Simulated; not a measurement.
Computed with an electronic-structure code on PBE0-D4/def2-TZVP structures; ΔE is electronic, products minus reactants. CCSD(T)/CBS adds triple-zeta CCSD(T) − MP2 to the extrapolated MP2 energy (def2 sets, frozen cores). This one scheme is used for every species, atoms too. DFT in def2-TZVPP. HSE06 is defined as in plane-wave codes. Open shells (•) are unrestricted, without spin–orbit coupling. Spin–orbit coupling would lower the free atoms: a little for Cl. Bonds to Ge are less sure, by a few kJ/mol each and by 10 to 20 or more in all where they break to atoms, as the def2 sets lack core-valence functions. Scalar relativity is left out up to krypton.

Consider the homolysis of the Cl–Ge bond: `N#[C][Ge]([F])([F])[Cl]` → Cl• + `N#[C][Ge]([F])[F]`•.

`N#[C][Ge]([F])([F])[Cl]`:

Cartesian coordinates in Å:
```
N 0.918 0.272 2.349
C 0.496 0.179 1.283
Ge -0.193 -0.013 -0.475
F 0.693 1.003 -1.515
F -1.801 0.546 -0.487
Cl -0.112 -1.987 -1.155
```

`N#[C][Ge]([F])[F]`•:

```xyz
5

N    -1.226    1.548    1.216
C    -0.605    0.845    0.546
Ge    0.451   -0.142   -0.730
F     1.839   -0.709    0.112
F    -0.458   -1.542   -1.144
```

What is ΔE at CCSD(T)/CBS? (Estimate.)

The calculation gave: +4.41 eV.

What do these levels give: r2SCANh-D4, HSE06-D4, BHLYP-D4, ωB97X-V, revPBE, BLYP, PBE0, r2SCAN0, LC-ωPBE, MP2/def2-SVP, CCSD(T)/def2-SVP, CCSD(T)/def2-TZVPP? (Best estimate.)

Computed: r2SCANh-D4 4.21, HSE06-D4 4.24, BHLYP-D4 4.08, ωB97X-V 4.33, revPBE 3.90, BLYP 3.80, PBE0 4.18, r2SCAN0 4.18, LC-ωPBE 4.15, MP2/def2-SVP 4.24, CCSD(T)/def2-SVP 4.08, CCSD(T)/def2-TZVPP 4.27 eV.

Largest T1 diagnostic among the species: 0.015.

In def2-TZVPP, CCSD(T) changes the Hartree–Fock value by +1.07 eV (the triples alone add +0.10 eV) and MP2 changes it by +1.27 eV; breaking electron pairs costs correlation energy, which Hartree–Fock lacks. Leaving LDA and LC-ωPBE aside and taking each functional with its dispersion term where it has one, the values, not all of them listed here, spread over 0.44 eV, from BLYP-D4 to B97M-V. LDA lies +0.67 eV from PBE without D4, its usual overbinding.

Wall-clock times of runs on species here (5 to 6 atoms): BLYP-D4/def2-TZVPP single point (2 runs), 0.9 to 2.8 s each on 2 to 4 threads; LC-wPBE/def2-TZVPP single point, 4.1 s on 2 threads; CCSD(T)/def2-SVP single point (2 runs), 3.6 to 26 s each on 2 to 4 threads; PBE0-D4/def2-TZVP vibrational analysis (2 runs), 58 s to 3 min each on 2 to 4 threads. The processor was Intel Xeon 6975P-C (where recorded). Some hosts were shared with other jobs. The program was a development build.
